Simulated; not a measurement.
The gradient vanishes at this geometry of B2Cl3.

```xyz
5

Cl     2.5989    -0.4603    -0.1176
B      0.9488    -0.1705    -0.0435
B     -0.6125     0.1072     0.0275
Cl    -1.1983     1.7782    -0.0282
Cl    -1.7368    -1.2546     0.1620
```
Charge 0, spin multiplicity 2.

**Question.** Minimum or saddle, according to PBE/def2-TZVP, unrestricted as run?

**Answer.** Minimum. Harmonic wavenumbers (cm⁻¹): 56, 117, 204, 356, 388, 396 (the lowest ones). At this point <S²> = 0.75.
